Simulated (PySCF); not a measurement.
**Correlation energy of O⁺ (oxygen, charge +1)**

[He] 2s2 2p2 3s1, high-spin 4P determinant (an excited configuration). Computed with PySCF 2.14 in aug-cc-pCVTZ-DK (7s6p4d2f, 59 functions), with the spin-free X2C one-electron Hamiltonian (Gaussian nucleus). Frozen: nothing; 7 electrons correlated.

```tsv
level	correlation energy (mhartree)
CCSD	-161.16
(T)	-2.68
CCSD(T)	-163.84
```

Diagnostics: T1 = 0.0064, D1 = 0.0202, largest double amplitude 0.114.

Q: Is a single reference adequate?

A: Mostly. T1 lies below 0.03, but a double amplitude of this size points to a near-degeneracy that CCSD handles and MP2 describes poorly.

Timing: the PySCF run behind this took 4.9 s (wall time) on one thread of Arm Neoverse V2. The host was shared with other jobs. Work shared with other runs, such as the integrals, isn't counted.
